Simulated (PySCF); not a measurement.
Ga2(mu-Cl)2(H)4 (Cl₂Ga₂H₄), SMILES [Cl][GaH2].[Cl][GaH2] (of the two monomers; the molecule is their bridged dimer), neutral, multiplicity 1. Atoms are numbered in the order given.

```xyz
8

Ga     0.0000    -1.7060     0.0027
Ga     0.0000     1.7060     0.0027
Cl    -1.6896     0.0000    -0.0056
H      0.0000    -2.3218    -1.4256
H      0.0000    -2.3073     1.4372
Cl     1.6896     0.0000    -0.0056
H      0.0000     2.3218    -1.4256
H      0.0000     2.3073     1.4372
```
Charge 0, spin multiplicity 1.

Geometry optimised at B3LYP-D3(BJ)/def2-SVP. The isomer is the one that the SMILES or the coordinates give; other isomers of the formula were not compared.

Computed with r2SCAN/def2-TZVP run with PySCF.

ESP charges are fitted to the potential on shells at 1.4 to 2.0 van der Waals radii. Atomic charges (e):

| atom | Löwdin | meta-Löwdin | IAO | Mulliken | ESP fit |
|---|---|---|---|---|---|
| Ga1 | -0.12 | ? | 0.49 | 0.45 | 0.50 |
| Ga2 | -0.12 | ? | 0.49 | 0.45 | 0.50 |
| Cl3 | 0.30 | ? | -0.25 | -0.32 | -0.22 |
| H4 | -0.09 | ? | -0.12 | -0.07 | -0.14 |
| H5 | -0.09 | ? | -0.12 | -0.07 | -0.14 |
| Cl6 | 0.30 | ? | -0.25 | -0.32 | -0.22 |
| H7 | -0.09 | ? | -0.12 | -0.07 | -0.14 |
| H8 | -0.09 | ? | -0.12 | -0.07 | -0.14 |

Task: Complete the blanks. (The exact figures need the calculation; the answer reports its results.)

Result: 
- Ga1, meta-Löwdin: 0.34
- Ga2, meta-Löwdin: 0.34
- Cl3, meta-Löwdin: -0.24
- H4, meta-Löwdin: -0.05
- H5, meta-Löwdin: -0.05
- Cl6, meta-Löwdin: -0.24
- H7, meta-Löwdin: -0.05
- H8, meta-Löwdin: -0.05
